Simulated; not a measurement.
Results of a calculation; reference values are marked as such.
All-electron atom: neutral thallium in [Hg] 6p0.75 7s0.25 (fractional occupations, a model configuration). Code: a radial shooting solver on a logarithmic mesh with Libxc functionals. Model: scalar-relativistic Kohn-Sham, MS2 meta-GGA, spin-unpolarised, spherical densities, finite nucleus; meta-GGA in the generalised Kohn-Sham scheme; Fermi nuclear charge, rms radius 5.4759 fm.

Normalised radial functions P(r) = r R(r), r in bohr:

r              5s      4f       7s
0.002908   0.1758  0.0000   0.0128
0.004853   0.2155  0.0000   0.0156
0.008097   0.2190  0.0001   0.0159
0.01351    0.1326  0.0005   0.0096
0.02273   -0.0885  0.0031  -0.0064
0.03792   -0.3255  0.0173  -0.0236
0.06328   -0.2002  0.0836  -0.0144
0.1056     0.3786  0.3185   0.0276
0.1776     0.2238  0.8669   0.0152
0.2963    -0.7025  1.4444  -0.0504
0.4945     0.2421  1.3242   0.0261
0.8251     1.2844  0.6062   0.0626
1.388      0.5116  0.1136  -0.1008
2.316      0.0404  0.0066  -0.1119
3.864      0.0004  0.0001   0.1244
6.448      0.0000  0.0000   0.3391
10.85      0.0000  0.0000   0.2976
18.1       0.0000  0.0000   0.0842
30.2       0.0000  0.0000   0.0052

5s: eigenvalue -132.29 eV, 4 radial nodes at r = 0.0191, 0.0768, 0.199, 0.460 bohr, <r> = 0.879 bohr, 90 % of the charge inside 1.25 bohr. 4f: eigenvalue -115.02 eV, 0 radial nodes, <r> = 0.468 bohr, 90 % of the charge inside 0.745 bohr. 7s: eigenvalue -0.811 eV, 6 radial nodes at r = 0.0190, 0.0766, 0.197, 0.445, 1.03, 3.06 bohr, <r> = 9.20 bohr, 90 % of the charge inside 13.7 bohr.

Timing: the calculation behind this took 0.22 s (wall time) on one thread (processor not recorded).
